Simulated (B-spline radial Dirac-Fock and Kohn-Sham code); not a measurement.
**What relativity does to the binding energies of Np⁺**

System: the Np⁺ ion, configuration [Rn] 5f4 6d1 7s1.

Both columns are ΔSCF binding energies of the configuration average from an atomic code on a B-spline grid: non-relativistic Hartree-Fock with a point nucleus, and Dirac-Fock with a finite nucleus and the Coulomb interaction alone, averaged over the two j levels with weights 2j+1.

```tsv
shell	Hartree-Fock (eV)	Dirac-Fock (eV)	shift (eV)	shift (%)
1s	103349.8	119441.0	+16091.22	+15.57
2s	18105.2	22551.9	+4446.68	+24.56
2p	17496.8	19028.2	+1531.35	+8.75
3s	4638.8	5783.5	+1144.66	+24.68
3p	4341.4	4779.9	+438.47	+10.10
3d	3791.7	3760.4	-31.24	-0.82
4s	1215.7	1526.5	+310.81	+25.57
4p	1076.8	1189.7	+112.91	+10.49
4d	819.6	806.5	-13.10	-1.60
4f	461.6	421.3	-40.33	-8.74
5s	283.2	357.2	+74.03	+26.15
5p	226.9	249.0	+22.14	+9.76
5d	127.2	120.1	-7.12	-5.60
5f	21.02	13.41	-7.61	-36.20
6p	32.91	35.43	+2.53	+7.68
6d	12.09	10.54	-1.55	-12.80
7s	9.52	11.13	+1.61	+16.92
```

Relativity binds 1s, 2s, 2p, 3s, 3p, 4s, 4p, 5s, 5p, 6p, 7s more strongly, among those listed most of all 5s in relative terms, and 3d, 4d, 4f, 5d, 5f, 6d more weakly, because the contracted s and p shells screen the nucleus better.

Values without a named source are computed, but for edge energies of neutral atoms, which are taken from tables.
